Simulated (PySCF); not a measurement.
HF₂O, charge +1, singlet, at a GFN2-xTB geometry; PySCF with DF-B3LYP/def2-TZVP.

PySCF was given this input:
```python
from pyscf import gto, scf, dft

mol = gto.M(
    atom='''
F    -0.02102198    1.09099780   -0.29497178
O     0.15918872    0.00284033    0.49466221
F    -0.05000597   -1.09574117   -0.27308818
H    -0.63425824    0.01996772    1.15524200
''',
    basis='def2-tzvp',
    charge=1,
    verbose=5,
)

mf = dft.RKS(mol)
mf.xc = 'b3lyp'
mf = mf.density_fit(auxbasis='def2-universal-jkfit')
mf.kernel()
mf.analyze()
```

Question: Write the output that PySCF gives for this input, abridged.

Answer: 
```
PySCF version 2.14.0

[INPUT] verbose = 5
[INPUT] max_memory = 4000
[INPUT] num. atoms = 4
[INPUT] num. electrons = 26
[INPUT] charge = 1
[INPUT] spin (= nelec alpha-beta = 2S) = 0
[INPUT] symmetry False subgroup None
[INPUT] Mole.unit = angstrom
[INPUT] Symbol           X                Y                Z      unit          X                Y                Z       unit  Magmom
[...]
[INPUT] ---------------- BASIS SET ----------------
[INPUT] l, kappa, [nprim/nctr], expnt,             c_1 c_2 ...
[INPUT] F
[...]
                                5318.4728983      0.0016700686527
                                1210.4810975      0.0086733211476
                                342.8551814       0.035049933175
                                112.01943181      0.11165320133
                                40.714740248      0.25988506647
[...]
                                6.503818674       0.24998238551
[...]
                                18.594010743      0.04430314353
                                5.6867902653      0.16867248708
                                1.9511006294      0.36166346255
[...]
[INPUT] O
[...]
                                4052.3871392      0.0016838662199
                                922.3272271       0.0087395616265
                                261.24070989      0.035239968808
                                85.354641351      0.11153519115
                                31.035035245      0.25588953961
[...]
                                4.9987076005      0.2462784943
[...]
                                14.627049379      0.041912575824
                                4.4501223456      0.16153841088
                                1.5275799647      0.35706951311
[...]
[INPUT] H
[...]
                                5.1235746         0.045021094
                                1.1646626         0.20189726
[...]
nuclear repulsion = 84.8758510297737
number of shells = 37
number of NR pGTOs = 146
number of NR cGTOs = 99
basis = def2-tzvp
ecp = {}

******** <class 'pyscf.df.df_jk.DFRKS'> ********
method = DFRKS
initial guess = minao
damping factor = 0
level_shift factor = 0
DIIS = <class 'pyscf.scf.diis.CDIIS'>
diis_start_cycle = 1
diis_space = 8
diis_damp = 0
SCF conv_tol = 1e-09
SCF conv_tol_grad = None
SCF max_cycles = 50
direct_scf = False
XC library pyscf.dft.libxc version 7.1.2
    S. Lehtola, C. Steigemann, M. J. T. Oliveira, and M. A. L. Marques,  SoftwareX 7, 1–5 (2018)
XC functionals = b3lyp
    P. J. Stephens, F. J. Devlin, C. F. Chabalowski, and M. J. Frisch,  J. Phys. Chem. 98, 11623 (1994)
radial grids:
    Treutler-Ahlrichs [JCP 102, 346 (1995); DOI:10.1063/1.469408] (M4) radial grids

becke partition: Becke, JCP 88, 2547 (1988); DOI:10.1063/1.454033
pruning grids: <function nwchem_prune>
grids dens level: 3
symmetrized grids: False
atomic radii adjust function: <function treutler_atomic_radii_adjust>
small_rho_cutoff = 0
Set gradient conv threshold to 3.16228e-05
Initial guess from minao.
atom F rad-grids = 75, ang-grids = [ 50  50  50  50  50  50  50  50  50  50  50  50  50  50  50  50  50  50
  50  50  50  50  86  86  86  86  86  86  86  86  86 266 266 266 266 266
 266 302 302 302 302 302 302 302 302 302 302 302 302 302 302 302 302 302
 302 302 266 266 266 266 266 266 266 266 266 266 266 266 266 266 266 266
 266 266 266]
atom O rad-grids = 75, ang-grids = [ 50  50  50  50  50  50  50  50  50  50  50  50  50  50  50  50  50  50
  50  50  50  50  50  86  86  86  86  86  86  86  86  86 266 266 266 266
 266 266 266 302 302 302 302 302 302 302 302 302 302 302 302 302 302 302
 302 302 302 302 302 266 266 266 266 266 266 266 266 266 266 266 266 266
 266 266 266]
atom H rad-grids = 50, ang-grids = [ 50  50  50  50  50  50  50  50  50  50  50  50  50  50  50  86  86  86
  86 266 266 266 266 266 302 302 302 302 302 302 302 302 302 302 302 302
 302 266 266 266 266 266 266 266 266 266 266 266 266 266]
tot_boxes 1320, boxes in each direction [ 8 10  9]
Padding 2 grids
tot grids = 52416
nelec by numeric integration = 26.991084479996132
******** <class 'pyscf.df.df.DF'> ********
auxbasis = def2-universal-jkfit
num shells = 81, num cGTOs = 249
size of aux basis 249
int3c2e [1/1], AO [0:37], nrow = 4950
E1 = -550.6617036676141  E2 = 189.97256022112828  Ecoul = 219.59764291672613  Exc = -29.625082695597854
init E= -275.813292416712
cond(S) = 1783.7789037840473
[...]
  mo_energy =
[-2.48111138e+01 -2.48110985e+01 -1.93413255e+01 -1.42279532e+00
 -1.28125545e+00 -1.00069339e+00 -6.60615319e-01 -6.59347505e-01
 -5.91233993e-01 -4.86620531e-01 -4.79292178e-01 -4.65825677e-01
 -3.73202799e-01 -1.17551831e-01 -8.21851164e-02  3.43246789e-04
  3.33937977e-01  3.44261757e-01  3.45435042e-01  3.76152960e-01
  4.83143794e-01  4.88807974e-01  5.08491800e-01  5.36200105e-01
  5.38187000e-01  6.39814023e-01  6.57138765e-01  9.03388549e-01
  9.06692173e-01  1.18189968e+00  1.23985477e+00  1.41445385e+00
  1.59187747e+00  1.73864946e+00  1.78457724e+00  1.81722453e+00
  1.85436818e+00  1.89894857e+00  1.96240069e+00  2.00073216e+00
  2.09766821e+00  2.16950310e+00  2.27198107e+00  2.37237830e+00
  2.40148020e+00  2.50926988e+00  2.51171035e+00  2.56369555e+00
  2.69467524e+00  2.86253938e+00  2.87542284e+00  3.10112510e+00
  3.12842244e+00  3.15121495e+00  3.23969178e+00  3.50861780e+00
  3.54561185e+00  3.72850067e+00  4.36835684e+00  4.46548277e+00
  4.99792867e+00  5.08806586e+00  5.14968268e+00  5.19098712e+00
  5.50335169e+00  5.55310234e+00  5.94095406e+00  6.27861373e+00
  6.29114542e+00  6.35662903e+00  6.58674003e+00  6.69755189e+00
  6.76552181e+00  6.76634843e+00  6.76644683e+00  6.76994298e+00
  6.81067103e+00  6.87409815e+00  6.90358874e+00  6.98284621e+00
  7.28799071e+00  7.34661220e+00  7.39145923e+00  7.41999149e+00
  8.05624805e+00  8.11944725e+00  8.14595496e+00  8.15923929e+00
  8.23584310e+00  8.24247990e+00  8.52712479e+00  8.59101168e+00
  8.59427150e+00  8.68190707e+00  9.51083979e+00  9.61233082e+00
[...]
converged SCF energy = -274.961946701497
Total Energy =                        -274.961946701496913
[...]
3 H 2pz          0.00008   0.00020   0.01366  -0.00095   0.00000
               #96       #97       #98       #99
0 F 1s          -0.00055  -0.00006  -0.00099  -0.00098
0 F 2s           0.00013  -0.00078   0.00103   0.00099
0 F 3s           0.10065   0.00420   0.05828   0.05529
0 F 4s          -0.07474  -0.01884  -0.07016  -0.07021
0 F 5s          -0.01765  -0.02425  -0.69897  -0.69862
0 F 2px         -0.00006   0.00037  -0.00007  -0.00003
0 F 2py         -0.00004  -0.00184   0.00035   0.00026
0 F 2pz         -0.00010   0.00130  -0.00028  -0.00017
0 F 3px          0.01092   0.00129   0.00062  -0.00003
0 F 3py         -0.04227  -0.00053  -0.01242  -0.00700
0 F 3pz          0.03390   0.00261   0.00427   0.00763
0 F 4px          0.02095   0.00305  -0.00254  -0.00231
0 F 4py         -0.13098  -0.01936   0.01698   0.02064
0 F 4pz          0.09697   0.01328  -0.01289  -0.01334
0 F 3dxy         0.00995   0.00488  -0.00348  -0.00314
0 F 3dyz         0.04404   0.01960  -0.01580  -0.01441
0 F 3dz^2       -0.00081  -0.00077   0.00145  -0.00125
0 F 3dxz        -0.00630  -0.00348   0.00185   0.00298
0 F 3dx2-y2      0.02862   0.01374  -0.00661  -0.01360
0 F 4dxy         0.08912   0.00187  -0.00211  -0.00184
0 F 4dyz         0.39885   0.00509  -0.00941  -0.00763
0 F 4dz^2       -0.02095  -0.00056   0.00113  -0.00095
0 F 4dxz        -0.07582  -0.00131   0.00084   0.00212
0 F 4dx2-y2      0.26139   0.00430  -0.00255  -0.00869
0 F 4f-3        -0.12430  -0.00112   0.00199   0.00479
0 F 4f-2         0.08692   0.00048  -0.00165  -0.00220
0 F 4f-1         0.13872   0.00089  -0.00337  -0.00231
0 F 4f+0         0.10444   0.00002  -0.00372  -0.00296
0 F 4f+1        -0.03444  -0.00021  -0.00001   0.00089
0 F 4f+2         0.23339   0.00124  -0.00602  -0.00633
0 F 4f+3         0.06200   0.00042  -0.00166  -0.00158
1 O 1s           0.00036  -0.00099   0.00000   0.00001
1 O 2s           0.00112   0.00317  -0.00000  -0.00145
1 O 3s          -0.09984   0.06657  -0.00000  -0.01868
1 O 4s           0.15506  -0.07471  -0.00000  -0.02988
1 O 5s           0.02110  -0.99093   0.00000   0.03425
1 O 2px          0.00041   0.00080   0.00004  -0.00038
1 O 2py          0.00000  -0.00001   0.00276  -0.00002
1 O 2pz          0.00069  -0.00024  -0.00003  -0.00203
1 O 3px         -0.01429  -0.00781  -0.00021   0.00467
1 O 3py          0.00017   0.00011  -0.01588   0.00007
1 O 3pz         -0.00224   0.00084   0.00016   0.01342
1 O 4px          0.03940   0.01971   0.00045  -0.00661
1 O 4py          0.00102  -0.00010   0.03372  -0.00018
1 O 4pz          0.15327   0.01654  -0.00034  -0.02707
1 O 3dxy         0.00549   0.00048   0.01379  -0.00094
1 O 3dyz        -0.00267  -0.00010   0.04520   0.00042
1 O 3dz^2       -0.00850   0.00119  -0.00078  -0.00162
1 O 3dxz         0.04806  -0.00639   0.00046  -0.01009
1 O 3dx2-y2     -0.18867  -0.02056  -0.00009   0.03165
1 O 4dxy         0.00066   0.00027   0.00465  -0.00024
1 O 4dyz        -0.00058  -0.00007   0.01150   0.00011
1 O 4dz^2       -0.01296   0.00026  -0.00020  -0.00139
1 O 4dxz         0.01112  -0.00273   0.00011  -0.00411
1 O 4dx2-y2     -0.02080  -0.01110   0.00001   0.00751
1 O 4f-3        -0.00046   0.00018   0.00965   0.00000
1 O 4f-2        -0.00571  -0.00074  -0.00550   0.00044
1 O 4f-1         0.00789   0.00072  -0.00749  -0.00054
1 O 4f+0         0.15486   0.00931   0.00018  -0.00945
1 O 4f+1        -0.00919  -0.00555  -0.00001   0.00137
1 O 4f+2         0.25083   0.02618  -0.00015  -0.01843
1 O 4f+3         0.08899   0.00362   0.00045  -0.00573
2 F 1s          -0.00055  -0.00006   0.00099  -0.00098
2 F 2s           0.00013  -0.00078  -0.00103   0.00099
2 F 3s           0.10065   0.00420  -0.05828   0.05529
2 F 4s          -0.07474  -0.01884   0.07016  -0.07021
2 F 5s          -0.01765  -0.02425   0.69896  -0.69864
2 F 2px         -0.00006   0.00041   0.00008  -0.00003
2 F 2py          0.00004   0.00185   0.00035  -0.00027
2 F 2pz         -0.00010   0.00126   0.00027  -0.00017
2 F 3px          0.01205   0.00130  -0.00095   0.00016
2 F 3py          0.04264   0.00054  -0.01248   0.00715
2 F 3pz          0.03305   0.00260  -0.00402   0.00749
2 F 4px          0.02444   0.00356   0.00300  -0.00286
2 F 4py          0.13230   0.01953   0.01716  -0.02083
2 F 4pz          0.09434   0.01289   0.01255  -0.01293
2 F 3dxy        -0.01161  -0.00569  -0.00388   0.00393
2 F 3dyz        -0.04328  -0.01925  -0.01565   0.01400
2 F 3dz^2        0.00070  -0.00010  -0.00091  -0.00175
2 F 3dxz        -0.00725  -0.00389  -0.00220   0.00329
2 F 3dx2-y2      0.02892   0.01385   0.00673  -0.01370
2 F 4dxy        -0.10466  -0.00212  -0.00227   0.00235
2 F 4dyz        -0.39198  -0.00498  -0.00937   0.00736
2 F 4dz^2       -0.00724  -0.00039  -0.00081  -0.00121
2 F 4dxz        -0.08436  -0.00141  -0.00104   0.00228
2 F 4dx2-y2      0.26419   0.00430   0.00262  -0.00873
2 F 4f-3         0.12457   0.00111   0.00200  -0.00480
2 F 4f-2        -0.09864  -0.00054  -0.00193   0.00252
2 F 4f-1        -0.12519  -0.00084  -0.00299   0.00194
2 F 4f+0         0.11092   0.00006   0.00387  -0.00306
2 F 4f+1        -0.03500  -0.00022  -0.00002   0.00087
2 F 4f+2         0.22960   0.00121   0.00598  -0.00616
2 F 4f+3         0.07419   0.00052   0.00187  -0.00202
3 H 1s          -0.00031   0.00417   0.00000   0.00064
3 H 2s           0.00175  -0.03044  -0.00000  -0.00789
3 H 3s          -0.00290  -0.00860   0.00000   0.00101
3 H 2px         -0.00994  -0.01745   0.00010   0.00094
3 H 2py          0.00021   0.00036   0.00761  -0.00007
3 H 2pz          0.00752   0.01335  -0.00008  -0.00587
 ** Mulliken pop on meta-lowdin orthogonal AOs  **
 ** Mulliken pop  **
 ** Mulliken atomic charges  **
charge of    0F =      0.06588
charge of    1O =      0.37652
charge of    2F =      0.06588
charge of    3H =      0.49172

WARN: System has nonzero charge 1; the dipole moment is origin-dependent.
Location of origin: [0. 0. 0.]

Dipole moment(X, Y, Z, Debye): -1.45092,  0.04684,  2.75878
```
